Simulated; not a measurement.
A set of 12 reactions (group exchange), with CCSD(T)/CBS values in kJ/mol:

```csv
reaction,ΔE
`C#[C][GeH2][F]` + `[GaH3]` → `[F][GeH2][GaH2]` + `C#C`,-15.6
`[CH3][In]([F])[Cl]` + `CC` → `C[CH2][In]([F])[Cl]` + CH₄,2.1
`[BH2][GaH][SiH2]C` + `CC1CC1` → `BC1(C)CC1` + `C[SiH2][GaH2]`,-32.2
`[NH2][AlH][SiH]1[SiH2]S1` + `C=C` → `C=[CH][AlH][NH2]` + `[SiH2]1[SiH2]S1`,25.7
`O[SiH](S)[GeH3]` + `[AlH3]` → `O[SiH]([AlH2])S` + GeH₄,2.2
`FB[SeH]` + `[F][InH][F]` → `[F][In]([F])[SeH]` + `BF`,-27.9
`BCC[SiH2]Cl` + `[SiH3]S` → `BC[SiH2]S` + `C[SiH2]Cl`,-76.3
`[CH3][AlH][Cl]` + `BC` → `B[CH2][AlH][CH3]` + HCl,134.4
`CCO[SiH2]P` + `C=[CH][AlH][OH]` → `[OH][AlH][SiH2]P` + `C=COCC`,130.5
`[Cl][GeH]([Cl])[SeH]` + `CC=O` → `CC(=O)[SeH]` + `[Cl][GeH2][Cl]`,64.5
`C[SiH](N)O` + `F/C=C\I` → `C[SiH](O)I` + `N/C=C\F`,-29.4
`C[SiH](O)CS` + GeH₄ → `[CH3][GeH3]` + `O[SiH2]CS`,18.5
```

Program: an electronic-structure code. Geometries: PBE0-D4/def2-TZVP. ΔE: electronic, gas phase. CCSD(T)/CBS is the MP2 limit (def2-TZVPP, def2-QZVPP) plus CCSD(T) − MP2 in def2-TZVPP, frozen cores. This one scheme is used for every species. Double bonds are as drawn, so ΔE can hold a change between cis and trans. DFT in def2-TZVPP. Elements past krypton have def2 core potentials. For Ga, Ge, I, In, Se outer-core shells are correlated without core-valence functions, which leaves a few kJ/mol of doubt a bond. Scalar relativity is left out up to krypton. Each species was taken in one conformer, which may not be the lowest. Close contacts that the SMILES don't draw, and that count in the energies: S···Al 2.49 Å in `O[SiH]([AlH2])S`.

(1) Give the mean, mean absolute and largest difference (level minus CCSD(T)/CBS, kJ/mol) for: PBE-D4, ωB97X-V, ωB97M-V, B2PLYP, r2SCAN, PBE0, HF/def2-TZVPP, MP2/def2-TZVPP, CCSD(T)/def2-TZVPP, HF/def2-QZVPP, MP2/def2-QZVPP, HF/CBS(def2), MP2/CBS(def2), CCSD/CBS(def2). (An estimate is asked.)

The largest T1 diagnostic in the set is 0.017, for `[F][InH][F]` (customary mark 0.02).

CCSD(T)/CBS is a level of theory with its own doubt, and the functionals carry their triple-zeta basis error, so these figures describe this set and don't rank the functionals.

## Answers

(1) Computed: 
```csv
level,mean,mean absolute,largest
PBE-D4,-5.9,11.0,-36.0
ωB97X-V,-0.2,3.8,-8.5
ωB97M-V,-0.5,3.0,-6.4
B2PLYP,-0.3,2.1,5.4
r2SCAN,-3.2,6.4,-15.5
PBE0,-3.6,7.3,-26.1
HF/def2-TZVPP,5.4,12.1,30.8
MP2/def2-TZVPP,0.7,3.6,12.4
CCSD(T)/def2-TZVPP,0.6,2.7,7.3
HF/def2-QZVPP,5.3,12.3,30.4
MP2/def2-QZVPP,0.3,3.5,9.5
HF/CBS(def2),5.3,12.3,30.3
MP2/CBS(def2),0.0,3.8,10.0
CCSD/CBS(def2),1.2,2.4,4.6
```

Wall-clock times of runs on species here (2 to 14 atoms): PBE-D4/def2-TZVPP single point (47 runs), 0.25 to 11 s each on 2 to 4 threads; wB97X-V/def2-TZVPP single point (47 runs), 0.6 to 27 s each on 2 to 4 threads; CCSD(T)/def2-QZVPP single point (12 runs), 0.95 s to 4.8 min each on 2 threads, plus one NVIDIA H100 GPU for 4 of the runs; wB97M-V/def2-TZVPP single point (47 runs), 0.8 to 38 s each on 2 to 4 threads; PBE0-D4/def2-TZVP relaxation (47 runs), 0.65 s to 2.6 min each on 2 to 4 threads; PBE0-D4/def2-TZVP vibrational analysis (40 runs), 1.5 s to 8.7 min each on 2 to 4 threads. They ran on various AMD EPYC, Arm Neoverse and Intel Xeon processors (where recorded). Some hosts and some GPUs were shared, so the times are rough. The program was a development build.
